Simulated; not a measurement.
Minus the highest occupied eigenvalue as an estimate of the ionisation energy, Dy60+ to Dy65+. The LB94 potential has the -1/r tail that LDA and GGA lack but no energy functional. All-electron calculation, Dirac Kohn-Sham, LB94 model potential, spin-unpolarised, spherical densities, finite nucleus; open shells fill j = l - 1/2 first; Fermi nuclear charge, rms radius 5.2218 fm. Program: a radial shooting solver on a logarithmic mesh with Libxc functionals.

species  configuration   HOMO  -e(HOMO) (eV)  <r> (bohr)  IE, NIST (eV)    kind
Dy60+     [He] 2s2 2p2  2p1/2        14136.8      0.0710          14144  theory
Dy61+     [He] 2s2 2p1  2p1/2        14466.8      0.0705          14495  theory
Dy62+         [He] 2s2  2s1/2        14954.1      0.0850          14936  theory
Dy63+         [He] 2s1  2s1/2        15224.2      0.0846        15228.1  theory
Dy64+             [He]  1s1/2          61779      0.0210        61736.6  theory
Dy65+              1s1  1s1/2          62857      0.0209        63073.2  theory

Reference values: NIST Atomic Spectra Database (exp. = measured, semi-emp. = semi-empirical, theory = theoretical value adopted there). Spin polarisation and multiplet splitting are left out.

Beside tabulated values, note that spin-unpolarised runs miss the spin-polarisation part of the exchange energy of open shells.

Run times: 6 timed runs behind this needed 0.01 to 0.02 s of wall time each (median 0.02 s), on one thread (processor not recorded).
